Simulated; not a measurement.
Cost and result up the ladder for AlH2(iPr) (C3H9Al) (13 atoms). Total charge 0; singlet. Geometry: r2SCAN-D4/def2-SVP.

```xyz
13

Al    0.927   -1.629   -0.369
H     0.444   -2.997    0.295
H     2.315   -1.586   -1.153
C    -0.228   -0.028   -0.285
C     0.517    1.296   -0.503
C    -1.127    0.025    0.959
H    -0.898   -0.177   -1.164
H     1.120    1.292   -1.426
H     1.206    1.516    0.332
H    -0.183    2.150   -0.568
H    -1.844    0.865    0.905
H    -1.713   -0.899    1.095
H    -0.536    0.173    1.881
```

The program on 4 threads of Intel Xeon 6975P-C on a shared host. Times are rough, and most runs start from the orbitals of an earlier one. ωB97M-V/def2-TZVP serves as the yardstick here, not as an exact answer. Differences are given only for rows in sets of like size (and for xTB, whose basis is part of the method), since another set adds its own error. Binding counts from free atoms at the same level (Al doublet, H doublet, C triplet; other spins of the atoms weren't run), without zero-point energy or a counterpoise term.

B3LYP takes the VWN-RPA correlation. HSE06 is defined as in plane-wave codes, on full-range PBE exchange. Correlated methods freeze 8 core orbitals.

Correlated methods converge slowly with the basis.

```json
{"level": "HF/def2-TZVP", "functions": "184", "wall time": "0.5 s", "binding energy per atom (eV)": "2.80", "difference from ωB97M-V/def2-TZVP (eV)": "-0.87"}
{"level": "PBE-D4/def2-SVP", "functions": "105", "wall time": "0.5 s", "binding energy per atom (eV)": "3.72", "difference from ωB97M-V/def2-TZVP (eV)": "–"}
{"level": "PBE0-D4/def2-SVP", "functions": "105", "wall time": "0.6 s", "binding energy per atom (eV)": "3.70", "difference from ωB97M-V/def2-TZVP (eV)": "–"}
{"level": "revPBE-D4/def2-TZVP", "functions": "184", "wall time": "0.8 s", "binding energy per atom (eV)": "3.63", "difference from ωB97M-V/def2-TZVP (eV)": "-0.04"}
{"level": "PBE-D4/def2-TZVP (with forces)", "functions": "184", "wall time": "0.95 s", "binding energy per atom (eV)": "3.70", "difference from ωB97M-V/def2-TZVP (eV)": "0.02"}
{"level": "B3LYP-D4/def2-TZVP", "functions": "184", "wall time": "1 s", "binding energy per atom (eV)": "3.67", "difference from ωB97M-V/def2-TZVP (eV)": "0.00"}
{"level": "PBE0-D4/def2-TZVP", "functions": "184", "wall time": "1 s", "binding energy per atom (eV)": "3.67", "difference from ωB97M-V/def2-TZVP (eV)": "0.00"}
{"level": "HSE06-D4/def2-TZVP", "functions": "184", "wall time": "1.1 s", "binding energy per atom (eV)": "3.67", "difference from ωB97M-V/def2-TZVP (eV)": "0.00"}
{"level": "CAM-B3LYP-D4/def2-TZVP", "functions": "184", "wall time": "1.1 s", "binding energy per atom (eV)": "3.68", "difference from ωB97M-V/def2-TZVP (eV)": "0.01"}
{"level": "PBE0-D4/def2-TZVPD", "functions": "235", "wall time": "1.5 s", "binding energy per atom (eV)": "3.67", "difference from ωB97M-V/def2-TZVP (eV)": "0.00"}
{"level": "r2SCAN-D4/def2-TZVPD", "functions": "235", "wall time": "1.9 s", "binding energy per atom (eV)": "3.67", "difference from ωB97M-V/def2-TZVP (eV)": "0.00"}
{"level": "ωB97X-V/def2-TZVP", "functions": "184", "wall time": "2.6 s", "binding energy per atom (eV)": "3.67", "difference from ωB97M-V/def2-TZVP (eV)": "0.00"}
{"level": "ωB97M-V/def2-TZVP", "functions": "184", "wall time": "2.7 s", "binding energy per atom (eV)": "3.67", "difference from ωB97M-V/def2-TZVP (eV)": "0.00"}
{"level": "CCSD(T)/def2-TZVPP", "functions": "261", "wall time": "75 s", "binding energy per atom (eV)": "3.60", "difference from ωB97M-V/def2-TZVP (eV)": "-0.07"}
```
